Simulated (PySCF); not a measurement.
H4BN, charge -1, doublet, at a GFN2-xTB geometry (a state made from the parent by changing its charge; the spin is typed, not shown lowest); CCSD/pcseg-1 (PySCF).

This input is right and runs as meant.

The PySCF input:
```python
from pyscf import gto, scf, cc

mol = gto.M(
    atom='''
B    -0.85821139    0.10739517   -0.15583823
N     0.69923672   -0.10831351   -0.09977272
H    -1.46270089   -0.95255085    0.11348944
H    -1.25784084    1.05119416    0.59906258
H     1.14447758    0.79761676    0.05102349
H     0.97246411   -0.67504134    0.71402463
''',
    basis='pcseg-1',
    charge=-1,
    spin=1,
    verbose=4,
)

mf = scf.UHF(mol)
mf.kernel()

mycc = cc.CCSD(mf)
mycc.kernel()
print('E(CCSD) = %.10f' % mycc.e_tot)
mf.analyze()
```

It converges to -81.67549 Eh.

Edit:
```diff
 mf = scf.UHF(mol)
+mf.max_cycle = 2
 mf.kernel()
```

Predict the outcome of the edited job.

The correlated step ran on an unconverged SCF. The run doesn't converge: `SCF not converged.`.

Edit:
```diff
-H     1.14447758    0.79761676    0.05102349
+H     0.76602285    0.02757603   -0.07715329
```

Predict the outcome of the edited job.

Atom 5 was placed far too close to atom 2. The run ends without an error, but with the wrong result: -69.29786 Eh against -81.67549 Eh for the correct input (12.38 Eh). Signs: nuclear repulsion 51.34 Eh in place of 30.17 Eh.

Edit:
```diff
     basis='pcseg-1',
-    charge=-1,
     spin=1,
```

What does the program do after this edit?

The charge was left out. The program stops before any SCF cycle: `RuntimeError: Electron number 16 and spin 1 are not consistent`.

Edit:
```diff
 mf = scf.UHF(mol)
+mf.max_cycles = 200
+mf.conv_tol = 1e-2
 mf.kernel()
```

What happens when this is run?

mf.max_cycles is no attribute (max_cycle is), and conv_tol is loose. The run ends without an error and gives nearly the same energy, 12.9 µEh from the correct input's -81.67549 Eh.
